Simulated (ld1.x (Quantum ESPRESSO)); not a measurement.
## ruthenium: ultrasoft pseudisation with PBEsol, scalar-relativistic reference atom.

* Element: Ru (Z = 44)
* Generator: ld1.x (Quantum ESPRESSO) 7.5
* Type: ultrasoft
* Functional: PBEsol
* Relativity: scalar-relativistic
* Frozen core: [Ar] 3d10
* Valence charge: 16
* Reference configuration: 4s2 4p6 4d6 5s0 5p0 (charge +2)
* Partial waves: 4s (bound): rcut 1.35, rcutus 1.40 bohr; 5s (bound, empty): rcut 1.35, rcutus 1.40 bohr; 4p (bound): rcut 1.80, rcutus 2.20 bohr; 5p (bound, empty): rcut 1.80, rcutus 2.20 bohr; 4d (bound): rcut 1.20, rcutus 1.60 bohr; 4d channel at 0.95 Ry: rcut 1.20, rcutus 1.60 bohr; 4f channel at -0.15 Ry: rcut 1.80, rcutus 1.90 bohr; 4f channel at 2.15 Ry: rcut 1.80, rcutus 1.90 bohr
* Local potential: all-electron potential smoothed inside 1.75 bohr (lloc = -1)
* Core correction: Bessel-smoothed model core inside 0.65 bohr
* Augmentation charge: PSQ, radius 1.00 bohr

All-electron outer shells of the reference configuration (PBEsol, scalar-relativistic, ld1.x):

| shell | level (eV) | outermost node (bohr) | outermost maximum (bohr) |
| --- | --- | --- | --- |
| 3d | -293.44 | – | 0.30 |
| 4s | -96.42 | 0.48 | 0.91 |
| 4p | -66.36 | 0.49 | 0.98 |
| 4d | -24.13 | 0.48 | 1.20 |
| 5s | -18.99 | 1.22 | 2.41 |
| 5p | -13.31 | 1.37 | 2.90 |

(1) Does the generator finish with these settings?

## Answers

(1) No. ld1.x (Quantum ESPRESSO) 7.5 stopped with "chargeps: negative rho": the spherical valence density built from the smooth waves and the augmentation charge turned negative at some radius.

Timing: the calculation behind this lasted 0.15 s of wall time on one thread (processor not recorded).
